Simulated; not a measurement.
`[AlH2][InH][Cl]` + `O/C=C\Cl` → `O/[C]([AlH2])=C\Cl` + `[Cl][InH2]`  (formal exchange of groups at the Al–In bond)

Gas-phase electronic energies from the program, PBE0-D4/def2-TZVP geometries. CCSD(T)/CBS is the MP2 limit (def2-TZVPP, def2-QZVPP) plus CCSD(T) − MP2 in def2-TZVPP, frozen cores. Double bonds are as drawn, so ΔE can hold a change between cis and trans. DFT in def2-TZVPP. def2 core potentials past Kr. For In outer-core shells are correlated without core-valence functions, which leaves a few kJ/mol of doubt a bond. One conformer a species, not always the lowest.

`[AlH2][InH][Cl]`:

Z-matrix (Å, degrees):
```
Al
In 1 2.658
H 1 1.587 2 119.9
H 1 1.587 2 119.9 3 177.3
Cl 2 2.378 1 104.7 3 -88.6
H 2 1.720 1 146.0 3 91.3
```

`O/C=C\Cl`:

Z-matrix (Å, degrees):
```
C
C 1 1.329
O 1 1.339 2 126.4
H 1 1.083 2 120.5 3 180.0
Cl 2 1.727 1 120.6 3 -0.0
H 2 1.078 1 123.5 3 -180.0
H 3 0.968 1 108.3 2 -0.0
```

`O/[C]([AlH2])=C\Cl`:

```xyz
9

O    -0.099   -1.589   -0.661
C    -0.013   -0.331   -0.174
Al   -0.373    0.041    1.711
C     0.319    0.721   -0.934
Cl    0.666    0.549   -2.623
H     0.113   -1.573   -1.607
H    -0.774   -1.111    2.717
H    -0.231    1.561    2.131
H     0.392    1.732   -0.560
```

`[Cl][InH2]`:

```xyz
4

Cl    0.218    1.988    0.583
In   -0.027   -0.248   -0.073
H     1.337   -0.835   -0.910
H    -1.528   -0.905    0.400
```

```csv
level,ΔE (kcal/mol)
PBE-D4,10.0
r2SCAN-D4,8.6
PBE0-D4,10.3
ωB97M-V,7.9
PBE0,10.8
MP2/def2-TZVPP,8.1
MP2/def2-QZVPP,8.5
CCSD/CBS(def2),10.0
```

Question: What does CCSD(T)/CBS give? (Best estimate.)

Answer: The calculation gave: +9.3 kcal/mol. The listed levels differ from it by 0.7, -0.7, 1.0, -1.4, 1.5, -1.2, -0.8, 0.7 kcal/mol.

Largest T1 diagnostic among the species: 0.014.

In def2-TZVPP, CCSD(T) changes the Hartree–Fock value by −1.7 kcal/mol (the triples alone add −0.7 kcal/mol) and MP2 changes it by −2.1 kcal/mol. The D4 term adds −0.9 kcal/mol with B3LYP and −0.5 kcal/mol with PBE0; it sums over pairs of atoms, weighted by their polarisabilities, and B3LYP, whose exchange is more repulsive, gets the larger term.

B3LYP here is the variant with VWN-RPA as its local correlation; programs differ in this.

CCSD(T)/CBS has its own doubt, a few kJ/mol and more with outer-core shells, so smaller differences from it don't rank the levels.

Wall times of runs on species here (4 to 9 atoms): PBE-D4/def2-TZVPP single point (4 runs), 0.7 to 2.8 s each on 2 to 4 threads; r2SCAN-D4/def2-TZVPP single point (4 runs), 1.6 to 5 s each on 2 to 4 threads; CCSD(T)/def2-QZVPP single point, 9 s on 4 threads; wB97M-V/def2-TZVPP single point (4 runs), 3 to 12 s each on 2 to 4 threads; PBE0-D4/def2-TZVP relaxation (4 runs), 4 to 98 s each on 2 to 4 threads; PBE0-D4/def2-TZVP vibrational analysis (3 runs), 5.5 s to 1.7 min each on 2 to 4 threads. They ran on various Arm Neoverse and Intel Xeon processors. The hosts were shared, and the program was a development build.
